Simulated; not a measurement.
Results of a calculation; reference values are marked as such.
Th, 90 electrons, occupied as [Rn] 5f0.5 6d1.5 7s2 (fractional occupations, a model configuration). Level of theory: Dirac Kohn-Sham, LDA (Slater exchange, Perdew-Wang correlation), spin-unpolarised, spherical densities, point nucleus; open shells fill j = l - 1/2 first (a radial shooting solver on a logarithmic mesh with Libxc functionals).

Unscreened Slater integrals over Kohn-Sham orbitals (cm^-1). Large and small components are both included. Empty in this configuration: 6d5/2.

\begin{tabular}{lr}
integral & value \\ \hline
F0(5f5/2,5f5/2) & 122140 \\
F2(5f5/2,5f5/2) & 58574 \\
F4(5f5/2,5f5/2) & 37469 \\
F0(5f5/2,6d3/2) & 76784 \\
F2(5f5/2,6d3/2) & 27382 \\
G1(5f5/2,6d3/2) & 21057 \\
G3(5f5/2,6d3/2) & 14371 \\
F0(5f5/2,7s1/2) & 59629 \\
G3(5f5/2,7s1/2) & 5260.9 \\
F0(5f5/2,6p3/2) & 107510 \\
F2(5f5/2,6p3/2) & 49855 \\
G2(5f5/2,6p3/2) & 37109 \\
G4(5f5/2,6p3/2) & 26594 \\
F0(5f5/2,6d5/2) & 73297 \\
F2(5f5/2,6d5/2) & 25010 \\
F4(5f5/2,6d5/2) & 13743 \\
G1(5f5/2,6d5/2) & 18383 \\
G3(5f5/2,6d5/2) & 12642 \\
G5(5f5/2,6d5/2) & 9218.3 \\
F0(6d3/2,6d3/2) & 62557 \\
F2(6d3/2,6d3/2) & 32075 \\
F0(6d3/2,7s1/2) & 52936 \\
G2(6d3/2,7s1/2) & 20266 \\
F0(6d3/2,6p3/2) & 74830 \\
F2(6d3/2,6p3/2) & 34342 \\
G1(6d3/2,6p3/2) & 37703 \\
G3(6d3/2,6p3/2) & 23379 \\
F0(6d3/2,6d5/2) & 60716 \\
F2(6d3/2,6d5/2) & 30996 \\
G2(6d3/2,6d5/2) & 30929 \\
G4(6d3/2,6d5/2) & 20216 \\
F0(7s1/2,7s1/2) & 47839 \\
F0(7s1/2,6p3/2) & 58636 \\
G1(7s1/2,6p3/2) & 6561.3 \\
F0(7s1/2,6d5/2) & 51926 \\
G2(7s1/2,6d5/2) & 21342 \\
F0(6p3/2,6p3/2) & 100300 \\
F2(6p3/2,6p3/2) & 54654 \\
F0(6p3/2,6d5/2) & 71659 \\
F2(6p3/2,6d5/2) & 31621 \\
G1(6p3/2,6d5/2) & 33074 \\
G3(6p3/2,6d5/2) & 20555 \\
F0(6d5/2,6d5/2) & 59034 \\
F2(6d5/2,6d5/2) & 30130 \\
F4(6d5/2,6d5/2) & 19662 \\
\end{tabular}

Cost: the calculation behind this took 0.21 s on one thread of Arm Neoverse V2. The host was shared, so the time is rough.
